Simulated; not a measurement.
System: SnS, charge 0, singlet. SnS (SMILES [S]=[Sn]).
B3LYP-D3(BJ)/def2-TZVP minimum from the program:
```xyz
2

Sn     0.0000     0.0000    -0.5388
S      0.0000     0.0000     1.6838
```
Charge 0, spin multiplicity 1.

Total energies in def2-QZVPP, 10 correlated electrons, 14 frozen orbitals. UHF or UKS for unpaired electrons; spin-orbit terms are left out. Cores are frozen in correlated methods (noble-gas shells, and filled d and f shells in the p block). Past Kr the def2 sets carry scalar-relativistic core potentials. Spin-orbit terms, left out, reach several kcal/mol for Br and I, and more for heavier atoms. The T1 diagnostic of SSn ([S]=[Sn], singlet) is 0.026 in the CCSD(T) run and 0.030 in the CCSDT(Q) run.

```
method    program  energy (Eh)  minus CCSDT(Q) (mEh)
--------  -------  -----------  --------------------
HF        unnamed   -610.94960                304.40
MP2       unnamed   -611.21841                 35.60
CCSD      unnamed   -611.23180                 22.21
CCSD(T)   unnamed   -611.25150                  2.50
CCSDT(Q)  unnamed   -611.25401                  0.00
```

Rough core times of the program's runs on a shared machine: CCSD(T) 20 s, CCSDT(Q) 10 min.
